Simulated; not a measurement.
AsBH6 (SMILES B.[AsH3]) moved off its minimum; all values from the program, cores frozen in correlated methods.
(charge 0, multiplicity 1)
```xyz
8

B      0.67456     1.41708     0.84959
H      1.71675     1.30283     1.08778
H      0.34784     2.38847     0.20211
H      0.06606     1.16540     1.90896
As    -0.21576    -0.25022    -0.07493
H      0.45200    -0.64971    -1.44495
H     -1.71511    -0.27337    -0.47932
H     -0.03507    -1.73805     0.40771
```

```tsv
level	largest force (eV/Å)	on atom	rms difference from CCSD(T)/cc-pVTZ (eV/Å)	dipole (D)
HF/def2-TZVPP	4.53	B1	0.280	3.81
PBE/def2-TZVPP	4.49	B1	0.197	3.56
r2SCAN/def2-TZVPP	4.50	B1	0.085	3.63
B3LYP/def2-TZVPP	4.38	B1	0.062	3.59
wB97M-V/def2-TZVPP	4.43	B1	0.073	3.71
MP2/cc-pVTZ	4.56	B1	0.075	3.84
CCSD(T)/cc-pVTZ	4.48	B1	0.000	3.81
```

The differences count from one level among others, with limits of its own. Forces at CCSD(T)/cc-pVTZ (eV/Å):

```
atom      Fx      Fy      Fz
----  ------  ------  ------
B1    -4.407   0.342   0.730
H2     3.924  -0.919   0.153
H3    -0.212  -0.361   0.089
H4    -0.027   0.777  -0.395
As5    0.927  -1.436  -1.579
H6    -0.715   0.383   0.572
H7     0.841   0.067   0.291
H8    -0.331   1.147   0.137
```
